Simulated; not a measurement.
Values are calculated unless marked as measured or tabulated.
Q: Excited configurations of Np: one electron is placed in a higher orbital outside [Rn] 5f4 6d1 7s1. The ground configuration is [Rn] 5f4 6d1 7s2. Code: a radial shooting solver on a logarithmic mesh with Libxc functionals. Model: Dirac Kohn-Sham, PBE, spin-unpolarised, spherical densities, point nucleus; open shells fill j = l - 1/2 first. Excitation = E - E(ground); binding = E(ion) - E, where the ion is the core of charge +1; n* = 1/sqrt(2 binding) in atomic units, and the quantum defect is n - n*.

| outer orbital | excitation (eV) | binding (eV) | n* | quantum defect | eigenvalue (eV) | <r> (bohr) |
|---|---|---|---|---|---|---|
| 6f5/2 | 5.819 | 0.931 | 3.824 | 2.176 | -0.427 | 16.75 |
| 7p1/2 | 2.742 | 4.007 | 1.843 | 5.157 | -2.057 | 5.210 |
| 7d3/2 | 5.258 | 1.491 | 3.021 | 3.979 | -0.722 | 11.52 |

Estimate the row for 7f5/2.

A: excitation (eV) 6.095; binding (eV) 0.655; n* 4.559; quantum defect 2.441; eigenvalue (eV) -0.367; <r> (bohr) 28.18. The Delta-SCF ionisation energy is 6.749 eV (NIST Atomic Spectra Database: 6.266 eV, measured). Self-interaction in the functional shifts the binding energies and quantum defects, so they are the method's values and not measured ones. Spin polarisation and multiplet splitting are left out, so open shells lie too high by an amount that depends on their filling.

Beside tabulated values, note that spin-unpolarised runs miss the spin-polarisation part of the exchange energy of open shells.

Cost: 6 timed runs behind this took 0.22 to 0.32 s of wall time each (median 0.23 s), on one thread (processor not recorded).
